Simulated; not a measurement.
Reactions of `CC(C)[O][Sn][OH]`.

Calculated with an electronic-structure code (gas phase, PBE0-D4/def2-TZVP geometries, no zero-point term in ΔE). CCSD(T)/CBS is the MP2 limit (def2-TZVPP, def2-QZVPP) plus CCSD(T) − MP2 in def2-TZVPP, frozen cores. This one scheme is used for every species, atoms too. DFT in def2-TZVPP. Open shells (•) are unrestricted, without spin–orbit coupling. Spin–orbit coupling would lower the free atoms: a little for C, O; strongly for Sn. Elements past krypton have def2 core potentials. Bonds to Br, Cd, Ga, Sn are less sure, by a few kJ/mol each and by 10 to 20 or more in all where they break to atoms, as the def2 sets lack core-valence functions. Scalar relativity is left out up to krypton. Each species was taken in one conformer, which may not be the lowest.

```json
{"reaction": "`CC(C)[O][Sn][OH]` → `[OH][Sn][OH]` + `C=CC`", "r2SCAN-D4 (kJ/mol)": "66", "CCSD/CBS(def2) (kJ/mol)": "56", "MP2/CBS(def2) (kJ/mol)": "64", "PBE-D4 (kJ/mol)": "66", "CCSD(T)/CBS(def2) (kJ/mol)": "59"}
{"reaction": "`CC(C)[O][Sn][OH]` + `C[N](C)[Ga]([N](C)C)[N](C)C` → `C[N](C)[Sn][OH]` + `CC(C)[O][Ga]([N](C)C)[N](C)C`", "r2SCAN-D4 (kJ/mol)": "-1", "CCSD/CBS(def2) (kJ/mol)": "4", "MP2/CBS(def2) (kJ/mol)": "3", "PBE-D4 (kJ/mol)": "0", "CCSD(T)/CBS(def2) (kJ/mol)": "3"}
{"reaction": "`CC(C)[O][Sn][OH]` + H₂S → `CC(C)[O][Sn][SH]` + H₂O", "r2SCAN-D4 (kJ/mol)": "-37", "CCSD/CBS(def2) (kJ/mol)": "-37", "MP2/CBS(def2) (kJ/mol)": "-43", "PBE-D4 (kJ/mol)": "-41", "CCSD(T)/CBS(def2) (kJ/mol)": "-39"}
{"reaction": "`CC(C)[O][Sn][OH]` → 3 C• + 8 H• + 2 O• + Sn•", "r2SCAN-D4 (kJ/mol)": "5367", "CCSD/CBS(def2) (kJ/mol)": "5293", "MP2/CBS(def2) (kJ/mol)": "5473", "PBE-D4 (kJ/mol)": "5479", "CCSD(T)/CBS(def2) (kJ/mol)": "5381"}
{"reaction": "`CC(C)[O][Sn][OH]` + `[SiH3]O[Si]S` → `CC(C)[O][Sn][SH]` + `O[Si]O[SiH3]`", "r2SCAN-D4 (kJ/mol)": "-86", "CCSD/CBS(def2) (kJ/mol)": "-90", "MP2/CBS(def2) (kJ/mol)": "-90", "PBE-D4 (kJ/mol)": "-81", "CCSD(T)/CBS(def2) (kJ/mol)": "-89"}
{"reaction": "`CC(C)[O][Sn][OH]` + CH₃OH → `[OH][Sn][OH]` + `COC(C)C`", "r2SCAN-D4 (kJ/mol)": "-24", "CCSD/CBS(def2) (kJ/mol)": "-23", "MP2/CBS(def2) (kJ/mol)": "-22", "PBE-D4 (kJ/mol)": "-20", "CCSD(T)/CBS(def2) (kJ/mol)": "-22"}
{"reaction": "`CC(C)[O][Sn][OH]` + `C[CH](C)[Ga]([OH])[SH]` → `CC(C)[O][Ga]([SH])[CH](C)C` + `[OH][Sn][OH]`", "r2SCAN-D4 (kJ/mol)": "-6", "CCSD/CBS(def2) (kJ/mol)": "-5", "MP2/CBS(def2) (kJ/mol)": "-4", "PBE-D4 (kJ/mol)": "-4", "CCSD(T)/CBS(def2) (kJ/mol)": "-5"}
{"reaction": "`CC(C)[O][Sn][OH]` + `F[Si]Br` → `[OH][Sn][Br]` + `CC(C)O[Si]F`", "r2SCAN-D4 (kJ/mol)": "-106", "CCSD/CBS(def2) (kJ/mol)": "-110", "MP2/CBS(def2) (kJ/mol)": "-105", "PBE-D4 (kJ/mol)": "-96", "CCSD(T)/CBS(def2) (kJ/mol)": "-105"}
{"reaction": "`CC(C)[O][Sn][OH]` + `[NH2][Cd][NH2]` → `[NH2][Sn][OH]` + `CC(C)[O][Cd][NH2]`", "r2SCAN-D4 (kJ/mol)": "5", "CCSD/CBS(def2) (kJ/mol)": "10", "MP2/CBS(def2) (kJ/mol)": "16", "PBE-D4 (kJ/mol)": "10", "CCSD(T)/CBS(def2) (kJ/mol)": "11"}
{"reaction": "`CC(C)[O][Sn][OH]` + `COC` → `C[O][Sn][OH]` + `COC(C)C`", "r2SCAN-D4 (kJ/mol)": "-1", "CCSD/CBS(def2) (kJ/mol)": "-1", "MP2/CBS(def2) (kJ/mol)": "0", "PBE-D4 (kJ/mol)": "0", "CCSD(T)/CBS(def2) (kJ/mol)": "-1"}
```

Largest T1 diagnostic: 0.018, for `[OH][Sn][OH]`.

Wall-clock times of runs on species here (3 to 30 atoms): PBE0-D4/def2-TZVPP single point (23 runs), 0.2 to 13 s each on 2 to 11 threads, plus one NVIDIA H100 GPU for 7 of the runs; PBE-D4/def2-TZVPP single point (23 runs), 0.2 to 11 s each on 2 to 11 threads, plus one NVIDIA H100 GPU for 7 of the runs; MP2/def2-QZVPP single point (16 runs), 4.1 to 83 s each on 2 to 11 threads, plus one NVIDIA H100 GPU for 7 of the runs; CCSD(T)/def2-QZVPP single point (7 runs), 1.4 to 87 s each on 2 to 4 threads, plus one NVIDIA H100 GPU for 3 of the runs; PBE0-D4/def2-TZVP relaxation (23 runs), 0.6 s to 3.3 min each on 2 to 11 threads, plus one NVIDIA H100 GPU for 7 of the runs; PBE0-D4/def2-TZVP vibrational analysis (16 runs), 0.8 s to 4.2 min each on 2 to 4 threads, plus one NVIDIA H100 GPU for one of the runs. They ran on various AMD EPYC, Arm Neoverse and Intel Xeon processors (where recorded). Some hosts and some GPUs were shared, so the times are rough. The program was a development build.
